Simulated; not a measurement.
Question: Valence configurations of No+ (all share [Rn]). All-electron calculation, Dirac Kohn-Sham, PBE, spin-unpolarised, spherical densities, point nucleus; open shells fill j = l - 1/2 first. Program: a radial shooting solver on a logarithmic mesh with Libxc functionals. Order these by energy: 5f13 7s1 7p1; 5f13 7s2; 5f14 6d0.5 7s0.5; 5f14 6d0.5 7p0.5; 5f13 6d1 7s1; 5f14 7s1; 5f13 6d0.5 7s0.5 7p1; 5f14 7s0.5 7p0.5; 5f14 7p1; 5f12 6d1 7s1 7p1.

Answer: From the lowest, in eV above it: 5f14 7s1 0.000; 5f14 6d0.5 7s0.5 1.721; 5f14 7s0.5 7p0.5 1.868; 5f14 6d0.5 7p0.5 3.551; 5f14 7p1 3.761; 5f13 7s2 3.993; 5f13 6d1 7s1 6.769; 5f13 7s1 7p1 8.264; 5f13 6d0.5 7s0.5 7p1 9.524; 5f12 6d1 7s1 7p1 19.222. NIST lists [Rn] 5f14 7s1 as the ground configuration; this level of theory agrees among the configurations tried. The energies are those of spherical spin-averaged densities, not of single terms.

Cost: 10 timed runs behind this took 0.32 to 0.41 s of wall time each (median 0.34 s), on one thread (processor not recorded).
